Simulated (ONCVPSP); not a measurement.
**Pseudopotentials across the periodic table**

Generated with ld1.x 7.5 (TM, RRKJ, ultrasoft, PAW), atompaw 4.2 or ONCVPSP 4.0.1. The cutoff is in Ry: for ld1.x and atompaw files where the sum of valence levels is converged to 10 mRy in a Bessel basis, for ONCV files where the hardest occupied wave has 1 mHa per electron of residual kinetic energy. The error is the largest all-electron minus pseudo excitation energy over each file’s own four to seven test configurations (ionisations up to +4, promotions, holes and added fractions of an electron), all of which were solved. The labels leave out finer settings (local radius, basis sizes, second energies), which also bear on the numbers. Spin-polarised tests are not counted. The rows are a selection from randomly drawn settings: files with unsolved tests, undetermined cutoffs or missed reference levels are left out.

A true bound ghost makes a file unfit for plane-wave use even where its test errors are small: the radial tests pick states by their node count and pass the ghost by.

```csv
element,potential,cutoff (Ry),largest error (meV),bound ghosts
N,"ONCV, LDA (Perdew-Zunger), scalar-relativistic, rc 0.90/2.20/2.05 (spd), local smoothed, core correction yes, reference 2s2 2p2.5, qcut 9.2/6.1/5.3, projectors 2/1/1",62,+2239,none
P,"ONCV, PBE, scalar-relativistic, rc 1.65/1.65/1.55 (spd), local smoothed, core correction yes, reference 3s2 3p3, qcut 4.9/5.6/5.5, projectors 1/2/1",20,+71,none
Ga,"ONCV, BLYP, scalar-relativistic, rc 1.80/2.50/1.85 (spd), local smoothed, core correction yes, reference 4s1 4p2, qcut 3.5/4/4.8, projectors 2/1/1",23,-70,none
Sb,"ONCV, PBEsol, fully relativistic, rc 1.62/1.96/1.88 (spd), local smoothed, core correction yes, reference 4s2 4p6 4d10 5s2 5p3, qcut 9.3/10.5/12.9, projectors 2/2/2",90,+26,none
Cs,"ONCV, PBE, scalar-relativistic, rc 3.40/3.10/3.00 (spd), local d, core correction yes, reference 5s2 5p6 6s0.5 6p0.5, qcut 2.9/4.4/2.8, projectors 2/3/0",8,-302,none
Tm,"ONCV, PBE, scalar-relativistic, rc 2.30/2.20/3.25 (spd), local smoothed, core correction yes, reference 5s2 5p6 5d1 6s0.5, qcut 5.4/5.4/5.1, projectors 2/2/2",18,+25,none
Ir,"ONCV, PW91, scalar-relativistic, rc 1.60/1.30/1.55/1.30 (spdf), local smoothed, core correction yes, reference 5s2 5p6 5d7 6s1.5, qcut 7.8/5.7/5.9/9.9, projectors 2/3/1/2",208,-10,f
No,"ONCV, PBE, scalar-relativistic, rc 2.60/2.40/1.95/1.25 (spdf), local f, core correction yes, reference 5f14 6p6 7s2, qcut 2.8/5.8/4.4/13.3, projectors 1/2/2/0",144,+180,"s, p"
```

Fill in the row for Ge: ONCV, PBE, scalar-relativistic, rc 0.85/0.90/0.90 (spd), local smoothed, core correction yes, reference 3s2 3p6 3d10 4s2 4p2, qcut 13.2/12.2/16.2, projectors 2/2/1.

cutoff 225 Ry, largest error +17 meV, bound ghosts: none.

Time and hardware: 9 timed runs behind this took 1.8 to 12 s of wall time each (median 4 s), on one thread (processor not recorded).
